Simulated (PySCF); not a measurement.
1,3-dioxetane-2-carbaldehyde (C3H4O3), SMILES O=CC1OCO1. Geometry: r2SCAN-D4/def2-SVP. One conformer was computed; it need not be the lowest.

Computed equilibrium geometry at r2SCAN-D4/def2-SVP (PySCF confirms it by a frequency run) as a Z-matrix, and its point group (one conformer of several):
point group Cs.
```
C
H 1 1.1094
O 1 1.4215 2 114.64
O 1 1.4215 2 114.64 3 -105.99
C 3 1.4233 1 86.99 2 -119.19
H 5 1.1083 3 113.25 1 -116.65
H 5 1.1086 6 110.32 4 -127.90
C 1 1.5269 2 110.73 3 127.01
O 8 1.2022 1 123.66 2 0.00
H 8 1.1247 9 123.26 1 180.00
```
